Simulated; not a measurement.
Reactions of CH₆BNOSe, SMILES `NB([SeH])CO`.

Program: an electronic-structure code. Geometries: PBE0-D4/def2-TZVP. ΔE: electronic, gas phase. CBS: MP2 limit from def2 TZ/QZ plus the TZ coupled-cluster correction, frozen cores. This one scheme is used for every species. DFT in def2-TZVPP. B3LYP here is the variant with VWN-RPA as its local correlation; programs differ in this. def2 core potentials past Kr. For Ge, Hf, Se outer-core shells are correlated without core-valence functions, which leaves a few kJ/mol of doubt a bond. Scalar relativity is left out up to krypton. Each species was taken in one conformer, which may not be the lowest.

```csv
reaction,PBE0-D4 (eV),MP2/CBS(def2) (eV),r2SCAN-D4 (eV),B3LYP-D4 (eV)
`NB([SeH])CO` + `CCCCC(O)CC` → `NB(O)[SeH]` + `CCCCC(CC)CO`,-1.37,-1.49,-1.38,-1.38
`NB([SeH])CO` + `C[O][GeH2][OH]` → `NB(O)CO` + `C[O][GeH2][SeH]`,-0.88,-0.78,-0.85,-0.88
`NB([SeH])CO` + `CNC` → `CN(C)CO` + `NB[SeH]`,0.22,0.20,0.20,0.22
`NB([SeH])CO` + `NCS` → `NCSCO` + `NB[SeH]`,0.12,0.12,0.09,0.12
`NB([SeH])CO` + `[F][Hf]([F])([F])[Cl]` → `NB(Cl)CO` + `[F][Hf]([F])([F])[SeH]`,0.30,0.33,0.32,0.32
```

Problem. Give the CCSD(T)/CBS values in the same order. (An estimate is asked.)

Solution. The calculation gave: -1.42, -0.81, 0.20, 0.15, 0.32 eV.

Largest T1 diagnostic: 0.016, for `[F][Hf]([F])([F])[Cl]`.

Wall times of runs on species here (5 to 27 atoms): PBE0-D4/def2-TZVPP single point (15 runs), 1.5 to 7 s each on 2 to 4 threads, plus one NVIDIA H100 GPU for 2 of the runs; PBE0-D4/def2-TZVP vibrational analysis (9 runs), 42 s to 3.4 min each on 2 to 4 threads. They ran on various AMD EPYC, Arm Neoverse and Intel Xeon processors (where recorded). Some hosts and some GPUs were shared, and the program was a development build.
